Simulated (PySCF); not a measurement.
## Cost of response and excited-state runs on `CC[C@@H]([SiH3])[SiH2]P`, C3H13PSi2

Molfile (atoms numbered from 1):
```
C3H13PSi2
     RDKit          3D

 19 18  0  0  0  0  0  0  0  0999 V2000
   -1.4541   -1.5441    1.0319 C   0  0  0  0  0  0  0  0  0  0  0  0
   -1.1094   -0.0665    0.9006 C   0  0  0  0  0  0  0  0  0  0  0  0
   -0.4813    0.2820   -0.4510 C   0  0  1  0  0  0  0  0  0  0  0  0
   -0.3076    2.1731   -0.6303 Si  0  0  0  0  0  4  0  0  0  0  0  0
    1.1684   -0.6395   -0.7297 Si  0  0  0  0  0  4  0  0  0  0  0  0
    2.2476   -0.6881    1.2339 P   0  0  0  0  0  0  0  0  0  0  0  0
   -2.0871   -1.8634    0.2057 H   0  0  0  0  0  0  0  0  0  0  0  0
   -1.9834   -1.7321    1.9640 H   0  0  0  0  0  0  0  0  0  0  0  0
   -0.5485   -2.1484    1.0264 H   0  0  0  0  0  0  0  0  0  0  0  0
   -0.4139    0.2087    1.7014 H   0  0  0  0  0  0  0  0  0  0  0  0
   -2.0198    0.5236    1.0444 H   0  0  0  0  0  0  0  0  0  0  0  0
   -1.1655   -0.0557   -1.2360 H   0  0  0  0  0  0  0  0  0  0  0  0
    0.1939    2.4916   -1.9679 H   0  0  0  0  0  0  0  0  0  0  0  0
    0.6139    2.6928    0.3833 H   0  0  0  0  0  0  0  0  0  0  0  0
   -1.6221    2.7926   -0.4407 H   0  0  0  0  0  0  0  0  0  0  0  0
    0.9808   -2.0415   -1.1325 H   0  0  0  0  0  0  0  0  0  0  0  0
    1.9348    0.0112   -1.8025 H   0  0  0  0  0  0  0  0  0  0  0  0
    3.4658   -1.0427    0.6865 H   0  0  0  0  0  0  0  0  0  0  0  0
    2.5777    0.6557    1.2353 H   0  0  0  0  0  0  0  0  0  0  0  0
  1  2  1  0
  2  3  1  0
  3  4  1  0
  3  5  1  0
  5  6  1  0
  1  7  1  0
  1  8  1  0
  1  9  1  0
  2 10  1  0
  2 11  1  0
  3 12  1  6
  4 13  1  0
  4 14  1  0
  4 15  1  0
  5 16  1  0
  5 17  1  0
  6 18  1  0
  6 19  1  0
M  END
```

PySCF with density fitting, on 1 thread of an Arm Neoverse V1, shared host. Command: `OMP_NUM_THREADS=1 python excited_run.py task.json out`

**Question.** How long does this run take, and how much memory?
- excited states, wB97X-D/def2-SVPD; two-photon moments; 6 states; quadratic response for 5 states; 0 triplets

**Answer.** 
```
           run              level  basis functions  wall time  peak memory (GiB)
excited states  wB97X-D/def2-SVPD              236       60 s               0.98
```
Times from a shared host are rough.
